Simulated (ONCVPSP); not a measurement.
# LDA (Perdew-Wang 92) ONCV dataset for barium, scalar-relativistic all-electron reference.

Input for ONCVPSP 4.0.1:

```
# ATOM AND REFERENCE CONFIGURATION
# atsym  z   nc   nv     iexc    psfile
  Ba 56.00    9    3  -001012      upf
#
#   n    l    f
    1    0    2.00
    2    0    2.00
    2    1    6.00
    3    0    2.00
    3    1    6.00
    3    2   10.00
    4    0    2.00
    4    1    6.00
    4    2   10.00
    5    0    2.00
    5    1    6.00
    6    0    2.00
#
# PSEUDOPOTENTIAL AND OPTIMIZATION
# lmax
    2
#
#   l,   rc,      ep,       ncon, nbas, qcut
    0    2.20    0.00    4    7    6.50
    1    1.95    0.00    4    7    4.10
    2    2.30    0.34    4    8    4.70
#
# LOCAL POTENTIAL
# lloc, lpopt,  rc(5),   dvloc0
    4    2    1.75    0.00
#
# VANDERBILT-KLEINMAN-BYLANDER PROJECTORs
# l, nproj, debl
    0    2    2.80
    1    2    2.60
    2    1    2.60
#
# MODEL CORE CHARGE
# icmod, fcfact, rcfact
    0    0.00    0.00
#
# LOG DERIVATIVE ANALYSIS
# epsh1, epsh2, depsh
   -3.00    5.00    0.02
#
# OUTPUT GRID
# rlmax, drl
    6.00    0.01
#
# TEST CONFIGURATIONS
# ncnf
    4
# nvcnf
#   n    l    f
    3
    5    0    2.00
    5    1    6.00
    6    0    1.00
#
    3
    5    0    2.00
    5    1    6.00
    6    0    0.00
#
    3
    5    0    2.00
    5    1    6.00
    6    0    1.50
#
    3
    5    0    1.00
    5    1    6.00
    6    0    2.00
#
```

Command:

```bash
oncvpsp.x < Ba.dat > Ba.out
```

Resulting log (shortened: citation, most of the input echo, consistency checks and plot data are left out):

```
ONCVPSP  (Optimized Norm-Conservinng Vanderbilt PSeudopotential)
scalar-relativistic version 4.0.1

#   n    l    f        energy (Ha)
    1    0    2.00    -1.3678413E+03
    2    0    2.00    -2.1623962E+02
    2    1    6.00    -1.9400545E+02
    3    0    2.00    -4.5627191E+01
    3    1    6.00    -3.8498500E+01
    3    2   10.00    -2.8116590E+01
    4    0    2.00    -8.9395256E+00
    4    1    6.00    -6.6375995E+00
    4    2   10.00    -3.2947127E+00
    5    0    2.00    -1.2423078E+00
    5    1    6.00    -6.9107538E-01
    6    0    2.00    -1.2301804E-01

Reference configufation results
  iterations    25
  all-electron total energy (Ha)   -8.12931106D+03

Begin loop to  construct optimized pseudo wave functions
and semi-local pseudopoentials for all angular momenta

Calculating optimized projector #   1

 for l=   0

    Fraction of norm inside rc  0.857423
    Optimizing pswf for qcut=   6.50 a_B^-1,  ecut=  21.15 Ha
    Residual kinetic energy error=  1.07D-07 Ha
 ERROR pspot:  first pseudo wave function has node,          program will stop
 ERROR pspot: try changing psp parameters for this l
```

The run stopped because the optimised pseudo-wave of the first projector has a node, so the radial equation cannot be inverted for a potential.

The run took about 0.16 s on one core of a shared server CPU.
